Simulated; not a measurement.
Gas-phase electronic energies from the program, PBE0-D4/def2-TZVP geometries. CBS: MP2 limit from def2 TZ/QZ plus the TZ coupled-cluster correction, frozen cores. Functionals use def2-TZVPP. For Br outer-core shells are correlated without core-valence functions, which leaves a few kJ/mol of doubt a bond. Scalar relativity is left out up to krypton. Each species was taken in one conformer, which may not be the lowest.

Reaction (redistribution): `NB(F)[SiH3]` + `C[NH][Al]([F])[Br]` → `CNB(F)[SiH3]` + `[NH2][Al]([F])[Br]`

```
         level  ΔE (eV)
       ωB97X-V    -0.08
 HF/def2-QZVPP    -0.05
 MP2/CBS(def2)    -0.10
CCSD/CBS(def2)    -0.09
```

What does CCSD(T)/CBS give? (Estimate.)

The program gave: -0.10 eV. The listed levels differ from it by 0.02, 0.05, 0.00, 0.01 eV.

Largest T1 diagnostic among the species: 0.013.

In def2-TZVPP, CCSD(T) changes the Hartree–Fock value by −0.04 eV (the triples alone add −0.01 eV) and MP2 changes it by −0.04 eV.

CCSD(T)/CBS has its own doubt, a few kJ/mol and more with outer-core shells, so smaller differences from it don't rank the levels.

Wall times of runs on species here (6 to 12 atoms): PBE0-D4/def2-TZVPP single point (4 runs), 2.5 to 2.8 s each; CCSD(T)/def2-TZVPP single point (4 runs), 61 s to 2.9 min each. They ran on 2 to 4 threads of Arm Neoverse V2 or virtual AMD Turin (where recorded). Some hosts were shared with other jobs. The program was a development build.
